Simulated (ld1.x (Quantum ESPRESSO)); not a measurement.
**curium (Cm): PAW pseudisation with PBEsol, scalar-relativistic reference atom.**

The input file (ld1.x (Quantum ESPRESSO) 7.5):

```
&input
   title='Cm', zed=96., rel=1, dft='PBESOL', iswitch=3,
   config='[Rn] 5f7 6d1 7s2 7p0',
   nld=4, rlderiv=4.60, eminld=-6.0, emaxld=5.0, deld=0.02
 /
 &inputp
   pseudotype=3, lpaw=.true., tm=.true., lloc=-2, rcloc=3.75,
   nlcc=.false.,
   which_augfun='BESSEL', rmatch_augfun=1.30,
   file_pseudopw='Cm.UPF', file_wfcaegen='ae.wfc', file_wfcncgen='nc.wfc', file_beta='beta', file_chi='chi', file_wfcusgen='us.wfc'
 /
8
6S  1  0   2.00   0.00  1.75  1.95  0.0
7S  2  0   2.00   0.00  1.75  1.95  0.0
6P  2  1   6.00   0.00  2.50  2.80  0.0
7P  3  1   0.00   0.00  2.50  2.80  0.0
6D  3  2   1.00   0.00  3.45  4.25  0.0
6D  3  2   0.00   0.45  3.45  4.25  0.0
5F  4  3   7.00   0.00  1.40  1.60  0.0
5F  4  3   0.00   0.80  1.40  1.60  0.0
 &test
   configts(1)='5f7 6s2 6p6 6d1 7s2 7p0'
 /
```

Command:

```bash
ld1.x < Cm.in > Cm.out
```

Resulting log (shortened: banner, matrices, multipoles, cross overlaps and the repeated all-electron block are left out):

```
Program LD1 v.7.5
     --------------------------- All-electron run ----------------------------

     Cm
     scalar relativistic calculation

     atomic number is 96.00
     dft =PBESOL   lsd =0 sic =0 latt =0  beta=0.20 tr2=1.0E-14
     Exchange-correlation= PBESOL
                           (   1   4  10   8   0   0   0)
     mesh =1295 r(mesh) = 100.54967 a.u. xmin = -7.00 dx = 0.01250
     1 Ry =  13.60569312 eV, c = 137.03599908

     n l     nl                  e(Ry)          e(Ha)          e(eV)
     1 0     1S 1( 2.00)     -9477.2735     -4738.6367   -128944.8743
     2 0     2S 1( 2.00)     -1801.6485      -900.8243    -24512.6771
     2 1     2P 1( 6.00)     -1471.5662      -735.7831    -20021.6783
     3 0     3S 1( 2.00)      -461.2860      -230.6430     -6276.1163
     3 1     3P 1( 6.00)      -370.6799      -185.3400     -5043.3570
     4 0     4S 1( 2.00)      -120.6383       -60.3191     -1641.3671
     4 1     4P 1( 6.00)       -91.1219       -45.5609     -1239.7766
     3 2     3D 1(10.00)      -297.6496      -148.8248     -4049.7289
     5 0     5S 1( 2.00)       -27.5107       -13.7554      -374.3027
     5 1     5P 1( 6.00)       -18.1828        -9.0914      -247.3902
     4 2     4D 1(10.00)       -63.3572       -31.6786      -862.0183
     6 0     6S 1( 2.00)        -4.1240        -2.0620       -56.1099
     5 2     5D 1(10.00)        -8.8917        -4.4459      -120.9781
     4 3     4F 1(14.00)       -34.5700       -17.2850      -470.3491
     6 1     6P 1( 6.00)        -1.9092        -0.9546       -25.9759
     5 3     5F 1( 7.00)        -0.5004        -0.2502        -6.8079
     6 2     6D 1( 1.00)        -0.1493        -0.0747        -2.0316
     7 0     7S 1( 2.00)        -0.3350        -0.1675        -4.5577
     7 1     7P 1( 0.00)        -0.0795        -0.0398        -1.0823

     final scf error:  4.9E-15 reached in  29 iterations

     Etot =  -62436.475993 Ry,  -31218.237997 Ha, -849491.532048 eV

     Ekin =   75004.784874 Ry,   37502.392437 Ha, 1020492.085748 eV
     Encl = -159498.753441 Ry,  -79749.376721 Ha,-2170091.092825 eV
     Eh   =   23062.797277 Ry,   11531.398639 Ha,  313785.342313 eV
     Exc  =   -1005.304703 Ry,    -502.652352 Ha,  -13677.867284 eV

     normalization and overlap integrals

     s(1S/1S) =  1.000000  <r> =   0.0128  <r2> =    0.0002  r(max) =   0.0075
     s(2S/2S) =  1.000000  <r> =   0.0536  <r2> =    0.0034  r(max) =   0.0450
     s(2P/2P) =  1.000000  <r> =   0.0507  <r2> =    0.0031  r(max) =   0.0392
     s(3S/3S) =  1.000000  <r> =   0.1386  <r2> =    0.0220  r(max) =   0.1285
     s(3P/3P) =  1.000000  <r> =   0.1439  <r2> =    0.0241  r(max) =   0.1318
     s(4S/4S) =  1.000000  <r> =   0.2987  <r2> =    0.1006  r(max) =   0.2860
     s(4P/4P) =  1.000000  <r> =   0.3239  <r2> =    0.1190  r(max) =   0.3082
     s(3D/3D) =  1.000000  <r> =   0.1312  <r2> =    0.0201  r(max) =   0.1079
     s(5S/5S) =  1.000000  <r> =   0.6126  <r2> =    0.4194  r(max) =   0.5831
     s(5P/5P) =  1.000000  <r> =   0.6923  <r2> =    0.5377  r(max) =   0.6526
     s(4D/4D) =  1.000000  <r> =   0.3352  <r2> =    0.1291  r(max) =   0.3082
     s(6S/6S) =  1.000000  <r> =   1.3429  <r2> =    2.0150  r(max) =   1.2345
     s(5D/5D) =  1.000000  <r> =   0.8044  <r2> =    0.7346  r(max) =   0.7303
     s(4F/4F) =  1.000000  <r> =   0.3275  <r2> =    0.1250  r(max) =   0.2653
     s(6P/6P) =  1.000000  <r> =   1.6820  <r2> =    3.1907  r(max) =   1.4891
     s(5F/5F) =  1.000000  <r> =   1.2311  <r2> =    1.8773  r(max) =   0.9145
     s(6D/6D) =  1.000000  <r> =   3.1857  <r2> =   12.4097  r(max) =   2.2494
     s(7S/7S) =  1.000000  <r> =   3.8077  <r2> =   16.4312  r(max) =   3.2322
     s(7P/7P) =  1.000000  <r> =   5.9176  <r2> =   40.5997  r(max) =   4.7619

     ------------------------ End of All-electron run ------------------------

     --------------------- Generating PAW atomic setup --------------------

      Generating local potential from pseudized AE potential:
      Matching radius rcloc =   3.7500
      Enforcing V''(0)=0 (lloc=-2)

      Local pseudo, rcloc= 3.709 Estimated cut-off energy=     2.30 Ry

      Computing core charge for PAW:

       r > 0.95 : true rho core
       r < 0.95 : rho core = a sin(br)/r    a=  36.99  b=   2.77

      Integrated core pseudo-charge :  16.99
      Wfc-us  6S rcutus= 1.936  Estimated cut-off energy=    14.46 Ry
      Wfc-us  7S rcutus= 1.936  Estimated cut-off energy=    27.91 Ry
      Wfc-us  6P rcutus= 2.817  Estimated cut-off energy=    10.95 Ry
      Wfc-us  7P rcutus= 2.817  Estimated cut-off energy=    20.34 Ry
      Wfc-us  6D rcutus= 4.202  Estimated cut-off energy=     6.61 Ry
      Wfc-us  6D rcutus= 4.202  Estimated cut-off energy=    12.07 Ry
      Wfc-us  5F rcutus= 1.585  Estimated cut-off energy=    63.22 Ry
      Wfc-us  5F rcutus= 1.585  Estimated cut-off energy=    78.32 Ry

     Required augmentation: BESSEL   radius:    1.300000
     Suggested rho cutoff for augmentation:  89.53 Ry

     Estimated PAW energy =-1166.447989 Ryd

     ------------------- End of pseudopotential generation -------------------

     Computing logarithmic derivative in   4.61551
     Computing logarithmic derivative in   4.61551
     Computing the partial wave expansion
     R is outside the sphere for l=    0 j= 0.00
     R is outside the sphere for l=    0 j= 0.00
     R is outside the sphere for l=    1 j= 0.00
     R is outside the sphere for l=    1 j= 0.00
     R is outside the sphere for l=    2 j= 0.00
     R is outside the sphere for l=    2 j= 0.00
     R is outside the sphere for l=    3 j= 0.00
     R is outside the sphere for l=    3 j= 0.00

     ---------------------- Testing the pseudopotential ----------------------

     Cm
     scalar relativistic calculation

     atomic number is 96.00   valence charge is 18.00
     dft = SLA  PW   PSX  PSC   lsd =0 sic =0 latt =0  beta=0.20 tr2=1.0E-14
     mesh =1295 r(mesh) = 100.54967 xmin = -7.00 dx = 0.01250

     n l     nl             e AE (Ry)        e PS (Ry)    De AE-PS (Ry)
     4 3     5F   1( 7.00)       -0.50037       -0.50034       -0.00003
     1 0     6S   1( 2.00)       -4.12400       -4.12398       -0.00003
     2 1     6P   1( 6.00)       -1.90919       -1.90917       -0.00002
     3 2     6D   1( 1.00)       -0.14932       -0.14931       -0.00001
     2 0     7S   1( 2.00)       -0.33498       -0.33498       -0.00000
     3 1     7P   1( 0.00)       -0.07955       -0.07955       -0.00000

     eps = 4.0E-15  iter = 40

     Etot =  -62436.475993 Ry,  -31218.237997 Ha, -849491.532048 eV
     Etotps = -1166.447989 Ry,    -583.223994 Ha,  -15870.333378 eV

     Ekin =     392.265324 Ry,     196.132662 Ha,    5337.041620 eV
     Encl =    -727.128656 Ry,    -363.564328 Ha,   -9893.089357 eV
     Ehrt =     173.720136 Ry,      86.860068 Ha,    2363.582861 eV
     Ecxc =   -1005.304792 Ry,    -502.652396 Ha,  -13677.868501 eV

     ---------------------- End of pseudopotential test ----------------------
```

Generation and configuration tests took about 2.1 s on one core of a shared server CPU.

Transferability test of the new file with ld1.x, input:

```
&input
   title='Cm', zed=96., rel=1, dft='PBESOL', iswitch=2,
   config='[Rn] 5f7 6d1 7s2 7p0'
 /
 &test
   file_pseudo='Cm.UPF', nconf=8,
   configts(1)='5f7 6s2 6p6 6d1 7s2 7p0',
   configts(2)='5f7 6s2 6p6 6d1 7s1 7p0',
   configts(3)='5f7 6s2 6p6 6d1 7s0 7p0',
   configts(4)='5f7 6s2 6p6 6d0 7s0 7p0',
   configts(5)='5f6 6s2 6p6 6d2 7s1 7p0',
   configts(6)='5f6 6s2 6p6 6d1 7s2 7p0',
   configts(7)='5f7 6s2 6p6 6d2 7s0 7p0',
   configts(8)='5f7 6s2 6p6 6d1 7s1.5 7p0'
 /
```

```bash
ld1.x < Cm.test.in > Cm.test.out
```

Pseudopotential blocks of its output, shortened (energy terms left out):

```
     ---------------------- Testing the pseudopotential ----------------------

     n l     nl             e AE (Ry)        e PS (Ry)    De AE-PS (Ry)
     4 3     5F   1( 7.00)       -0.50037       -0.50034       -0.00003
     1 0     6S   1( 2.00)       -4.12400       -4.12398       -0.00003
     2 1     6P   1( 6.00)       -1.90919       -1.90917       -0.00002
     3 2     6D   1( 1.00)       -0.14932       -0.14931       -0.00001
     2 0     7S   1( 2.00)       -0.33498       -0.33498       -0.00000
     3 1     7P   1( 0.00)       -0.07955       -0.07955        0.00000

     eps = 8.8E-15  iter =146

     Etot =  -62436.475993 Ry,  -31218.237997 Ha, -849491.532047 eV
     Etotps = -1166.447989 Ry,    -583.223995 Ha,  -15870.333386 eV

     ---------------------- End of pseudopotential test ----------------------
```

The test run then stopped with an error in new_paw_hamiltonian: “negative rho”.
